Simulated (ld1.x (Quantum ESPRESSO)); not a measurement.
## Th (Z = 90): variants of one TM potential

Base potential:

ld1.x (Quantum ESPRESSO) 7.5 input, shortened:

```
&input
   title='Th', zed=90., rel=2, dft='PBE', iswitch=3,
   config='[Rn] 5f0 6d2 7s1 7p1', rel_dist='average'
 /
 &inputp
   pseudotype=2, tm=.true., lloc=0,
   nlcc=.false.
 /
4
6P  2  1   6.00   0.00  2.65  2.65  0.0
6D  3  2   2.00   0.00  4.10  4.10  0.0
5F  4  3   0.00   0.00  1.95  1.95  0.0
7S  1  0   1.00   0.00  2.65  2.65  0.0
 &test
   configts(1)='5f0 6p6 6d2 7s1 7p1'
 /
```

Open shells are filled in proportion to 2j + 1 (rel_dist='average').

Occupied shells without a wave of their own: 7p. They enter only through the test configuration that unscreens the potential.

Cutoffs, loose and tight: the cutoffs (Ry, on a coarse ladder) from which the occupation-weighted sum of valence levels, in a spherical-Bessel basis at the reference potential, stays within 10 and 1 mRy of its value at 400 Ry. They do not see the model core or the augmentation charge, which bear on the density cutoff. Test errors are all-electron minus pseudo excitation energies from the reference, over the configurations 5f0 6p6 6d2 7s2 7p0; 5f0 6p6 6d2 7s1 7p0; 5f0 6p6 6d2 7s0 7p0; 5f0 6p6 6d2 7s0 7p2; 5f0 6p6 6d3 7s0 7p0; 5f1 6p6 6d1 7s1 7p0; 5f0 6p6 6d1 7s2 7p1. A dash means not determined; rows that change the core or the reference have their own tests.

Cutoffs are not given where the Bessel-basis levels miss the radial ones by over 6 mRy, ghosts where they miss by over 20 mRy; a channel whose overlap is not positive is not tested.

| change | outcome | cutoff, loose | cutoff, tight | bound ghosts | largest test error (meV) |
| --- | --- | --- | --- | --- | --- |
| base | generated, misses its reference levels by 0.41 eV | – | – | not determined | +540 |
| wave 6p (bound): rc 2.65 bohr becomes 6p (bound): rc 1.64 bohr | generated, misses its reference levels by 0.42 eV | – | – | not determined | +562 |
| wave 6p (bound): rc 2.65 bohr becomes 6p (bound): rc 1.96 bohr | generated, misses its reference levels by 0.42 eV | – | – | not determined | +561 |
| wave 6p (bound): rc 2.65 bohr becomes 6p (bound): rc 2.30 bohr | generated, misses its reference levels by 0.42 eV | – | – | not determined | +555 |
| wave 6p (bound): rc 2.65 bohr becomes 6p (bound): rc 2.54 bohr | generated, misses its reference levels by 0.41 eV | – | – | not determined | +546 |
| wave 6p (bound): rc 2.65 bohr becomes 6p (bound): rc 3.18 bohr | generated, misses its reference levels by 0.40 eV | – | – | none | +519 |
| wave 6p (bound): rc 2.65 bohr becomes 6p (bound): rc 3.44 bohr | generated, misses its reference levels by 0.40 eV | – | – | none | +511 |
| wave 6p (bound): rc 2.65 bohr becomes 6p (bound): rc 3.72 bohr | generated, misses its reference levels by 0.40 eV | – | – | none | +507 |
| wave 6p (bound): rc 2.65 bohr becomes 6p (bound): rc 3.92 bohr | generated, misses its reference levels by 0.41 eV | 12 Ry | 30 Ry | none | +510 |

What comes out with this change to the base: wave 6p (bound): rc 2.65 bohr becomes 6p (bound): rc 2.84 bohr?

outcome: generated, misses its reference levels by 0.41 eV; bound ghosts: none; largest test error (meV): +531.

Reading the sweep of the p radius (base included, trends over the rows without a ghost): The median size of the test errors (rows with all tests solved) stays near 280.5 meV.

Run times: 10 timed runs behind this took 2.6 to 3.8 s of wall time each (median 2.7 s), on one thread (processor not recorded).
